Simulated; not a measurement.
Results of a calculation; reference values are marked as such.
Initial-state core-level shifts of neutral tennessine when its valence configuration changes from [Rn] 5f14 6d10 7s2 7p5. Code: a radial shooting solver on a logarithmic mesh with Libxc functionals. Model: Dirac Kohn-Sham, PBE, spin-unpolarised, spherical densities, finite nucleus; open shells are shared between the two j in proportion to 2j + 1; Fermi nuclear charge, rms radius 6.13 fm (estimated from 0.836 A^(1/3) + 0.57 fm). Shifts are changes of the shell-averaged eigenvalues in eV (positive: less bound); the change of the density at the nucleus, which sets a Mossbauer isomer shift, is in e/bohr^3, on a base of 5.551e+07.

| valence | 4s | 4d | 4f | 5s | density at nucleus |
|---|---|---|---|---|---|
| 5f14 6d10 7s1 7p6 | -2.112 | -2.109 | -2.110 | -2.105 | -4167 |
| 5f14 6d9 7s2 7p6 | -4.784 | -4.773 | -4.773 | -4.695 | +1158 |
| 5f13 6d10 7s2 7p6 | -16.144 | -15.915 | -16.116 | -14.896 | +3114 |
| 5f13.5 6d10 7s1.5 7p6 | -9.084 | -8.971 | -9.071 | -8.471 | -599 |
| 5f14 6d9.5 7s2 7p5.5 | -2.390 | -2.384 | -2.384 | -2.347 | +572 |
| 5f13.5 6d10 7s2 7p5.5 | -8.031 | -7.919 | -8.018 | -7.422 | +1540 |

Cost: 7 timed runs behind this took 0.2 s of wall time each, on one thread (processor not recorded).
